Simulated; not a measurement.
Input (HF/def2-TZVP):

Input:
```yaml
crystal:
  periodic: [false, false, false]
  atoms:
    - {symbol: N, position_ang: [-0.00000000, -0.00000000, -0.56338702]}
    - {symbol: O, position_ang: [0.00000000, 0.00000000, 0.49296364]}
basis:
  gaussian:
    orbitals: def2-TZVP
hamiltonian:
  xc: {name: HF}
total_charge: 1
relax: {f_tol: 0.003, max_steps: 100}
```

End of the output:

```
the calculation of the forces begins
reference -3509.62716372 eV, -128.9764193559 hartree; 7, 7 occupied and 55, 55 virtual orbitals, 364 factors
relax step   3: F+E_penalty+E_count = -3509.62716372 eV  Δ(F+E_penalty+E_count) = -1.561e-2 eV  max|allowed force component| = 1.768e-1 eV/Å  Δτ_max = 0.0063 Å  (28 SCF iters, accepted)
these checks for a lower state are left out or cut short: starts, cluster_reference, orbital_swaps, neighbouring_geometries, increment
integrals: 0.00 GiB planned
364 factors; their error is unknown
mean field: 0.06 GiB planned
mean field evaluation 32: about -3509.6272 eV, gradient 3.6e-4 eV
mean field -3509.62720962 eV, -128.9764210428 hartree, gradient 1.2e-5 eV, S^2 0.000000; 0 other end points of the search recorded, 0 dependent functions left out
the calculation of the forces begins
reference -3509.62720962 eV, -128.9764210428 hartree; 7, 7 occupied and 55, 55 virtual orbitals, 364 factors
relax step   4: F+E_penalty+E_count = -3509.62720962 eV  Δ(F+E_penalty+E_count) = -4.590e-5 eV  max|allowed force component| = 1.049e-1 eV/Å  Δτ_max = 0.0006 Å  (30 SCF iters, accepted)
these checks for a lower state are left out or cut short: starts, cluster_reference, orbital_swaps, neighbouring_geometries, increment
integrals: 0.00 GiB planned
364 factors; their error is unknown
mean field: 0.06 GiB planned
mean field -3509.62723431 eV, -128.9764219502 hartree, gradient 1.3e-5 eV, S^2 0.000000; 0 other end points of the search recorded, 0 dependent functions left out
the calculation of the forces begins
reference -3509.62723431 eV, -128.9764219502 hartree; 7, 7 occupied and 55, 55 virtual orbitals, 364 factors
relax step   5: F+E_penalty+E_count = -3509.62723431 eV  Δ(F+E_penalty+E_count) = -2.469e-5 eV  max|allowed force component| = 1.690e-4 eV/Å  Δτ_max = 0.0002 Å  (28 SCF iters, accepted)
integrals: 0.00 GiB planned
364 factors; their error is unknown
mean field: 0.06 GiB planned
mean field -3509.62723431 eV, -128.9764219502 hartree, gradient 1.2e-5 eV, S^2 0.000000; 1 other end points of the search recorded, 0 dependent functions left out
the calculation of the forces begins
reference -3509.62723431 eV, -128.9764219502 hartree; 7, 7 occupied and 55, 55 virtual orbitals, 364 factors
Total energy: -3509.62723431 eV, -128.9764219502 hartree
Atom 0 at     0.000000    -0.000000    -0.548145 Å, force     0.000000    -0.000000     0.000169 eV/Å
Atom 1 at    -0.000000     0.000000     0.477722 Å, force    -0.000000     0.000000    -0.000169 eV/Å
Dipole moment:    -0.000000     0.000000    -0.111919 e Å
```
